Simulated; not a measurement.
Input (PBE0/def2-TZVP):

Input:
```yaml
crystal:
  periodic: [false, false, false]
  atoms:
    - {symbol: Ge, position_ang: [0.00094833, -0.00118881, 0.07714831]}
    - {symbol: H, position_ang: [-1.34644060, -0.20077094, -0.80977806]}
    - {symbol: H, position_ang: [0.84269039, -1.03780013, -0.84958551]}
    - {symbol: H, position_ang: [0.47340378, 1.27661299, -0.80938241]}
basis:
  gaussian:
    orbitals: def2-TZVP
hamiltonian:
  xc: {name: PBE0}
total_charge: -1
```

End of the output:

```
integrals: 0.01 GiB planned
533 factors; their error is unknown
mean field: 0.14 GiB planned
mean field evaluation 1: about -56558.9204 eV, gradient 2.3e1 eV
mean field evaluation 2: about -56558.7944 eV, gradient 2.8e1 eV
mean field evaluation 4: about -56559.3592 eV, gradient 1.4e-1 eV
mean field evaluation 8: about -56559.6332 eV, gradient 4.8e-3 eV
mean field -56559.63322897 eV, -2078.5281836682 hartree, gradient 3.9e-5 eV, S^2 0.000000; 0 other end points of the search recorded, 0 dependent functions left out
reference -56559.63324928 eV, -2078.5281844148 hartree; 18, 18 occupied and 48, 48 virtual orbitals, 533 factors
Total energy: -56559.63324928 eV, -2078.5281844148 hartree
```
